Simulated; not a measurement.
C₄H₉NSi, SMILES C=C1[SiH2]N[C@H]1C.

The structure is a stationary point at PBE0-D3(BJ)/def2-SVP. The structure was generated by enumeration; whether it is a known compound was not checked.

Two levels are set side by side: PBE/def2-SVPD and PBE0/def2-SVPD. Energy differences of separate SCF runs at the same geometry; the states with an electron removed or added have multiplicity 2 and 2. Differences are taken from unrounded values.

| quantity | PBE0 |
|---|---|
| vertical ionisation energy (eV) | 8.55 |
| vertical singlet–triplet gap (eV) | 3.96 |

What does PBE give, and how far is it from PBE0? (Estimate from the structure and the level; the computed values follow.)


| quantity | PBE | PBE minus PBE0 |
|---|---|---|
| vertical ionisation energy (eV) | 8.30 | -0.25 |
| vertical singlet–triplet gap (eV) | 4.03 | 0.06 |
